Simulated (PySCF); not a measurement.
**Input and output**

[Ce(CO)]3+ (singlet in the valence; each metal's 4f electrons, 1 of them, lie in its core potential, out of spins and levels). PySCF 2.14.0, RKS PBE0, Ce lcecp-1-TZVP with ECP47, C def2-TZVP, O def2-TZVP; non-relativistic Hamiltonian with scalar-relativistic core potentials where named; density fitting; no spin-orbit coupling. Purpose: basis and core treatment f-in-core-III/TZVP.

```python
mol = gto.M(atom='''
Ce     0.00000    -0.00000    -0.68208
C      0.00000    -0.00000     2.03622
O      0.00000    -0.00000     3.14784''',
    basis={'Ce': 'lcecp-1-TZVP', 'C': 'def2-TZVP', 'O': 'def2-TZVP'},
    ecp={'Ce': 'lcecp-1-TZVP'},
    charge=3, spin=0)
mf = dft.RKS(mol, xc='PBE0')
mf.grids.atom_grid = (75, 302)  # f atoms: unpruned, at least (60, 302)
mf = mf.density_fit()  # fitting sets: Ce AutoAux, C def2-universal-JKFIT, O def2-universal-JKFIT
mf.conv_tol = 1e-08; mf.max_cycle = 55
mf.kernel(dm0)  # dm0: free metal ions and neutral atoms
mf.nuc_grad_method().kernel()
```

Run from Python with OMP_NUM_THREADS=2; the lines above give its settings. Where DIIS fails, smearing, a level shift and second-order steps follow.
It took 3.8 s on 2 threads of Arm Neoverse V2, on a shared host.

(1) Where do the frontier levels lie, over both spins?

(2) What are the Mulliken charges and spins?

(3) What forces act on the atoms (eV/Å)?

The geometry was relaxed with PBE0 (Ce lcecp-1-SVP with ECP47, C def2-SVP, O def2-SVP).

An lcecp potential fixes the number of 4f electrons, so in runs with it no electron can move into or out of that shell.

Results:

(1) HOMO -27.81 eV, LUMO -20.61 eV. The 4f levels lie in the core potential and are missing.

(2) 
| atom | charge (e) | spin (e) |
| --- | --- | --- |
| Ce1 | 2.718 | 0.000 |
| C2 | -0.029 | 0.000 |
| O3 | 0.310 | 0.000 |
The spin of the 4f electrons in the core isn't counted.

(3) 
```
Ce   0.00  0.00  0.18
C    0.00  0.00  0.48
O    0.00  0.00 -0.66
```
Forces carry noise of the integration grid, about 0.01 to 0.03 eV/Å.
